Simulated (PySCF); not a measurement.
Unknown compound

The spectra below were simulated for a compound C3H9Cl3Si2.

1H NMR (400 MHz, computed): δ 0.78 (s, 3H), 0.53 (s, 6H).

13C{1H} NMR (computed): δ 10.9 (CH3), 4.6 (CH3, 2C).

[PySCF: GFN2-xTB geometry; shieldings: GIAO PBE0/pcSseg-1; isolated molecule; fast rotation and ring inversion assumed for equivalent nuclei; no relativistic terms; one computed conformer]

References, each an isolated molecule treated in the same way: 1H (31.72 ppm), 13C (186.93 ppm) against TMS.

Q: Propose a structure and justify it.

A: 
1. Rings plus π bonds: 0.
2. 2 carbon signals for 3 carbons: some carbons are equivalent by symmetry or fast rotation.
3. Carbon types of the structure: 3 × CH3, which accounts for all hydrogens.
4. δC 10.9, 4.6: methyl carbon bonded to Si; an electropositive neighbour leaves it electron-rich and shielded.
5. δH 0.78, 0.53: hydrogen on a methyl carbon bonded to Si; an electropositive neighbour shields it, as in TMS itself.

These data were computed for `Cl[Si]([Si](C)(C)Cl)(C)Cl`.

The shifts were computed for this structure.

Shifts are as computed. Against solution values, carbons near 30 ppm lie about +3 ppm off and those near 130 ppm about +5 ppm. Of 1211 compounds with measured shifts, 218 miss one by over three times the rms of a fit or turn the order of signals round; such compounds aren't used in these exercises. Multiplicities follow the n + 1 count of equivalent neighbours, as no J values were calculated; m marks all less simple cases, F and P coupling included.

The PBE0/pcSseg-1 NMR shielding run behind this (17 atoms in its input) needed 43 s on one thread (processor not recorded).
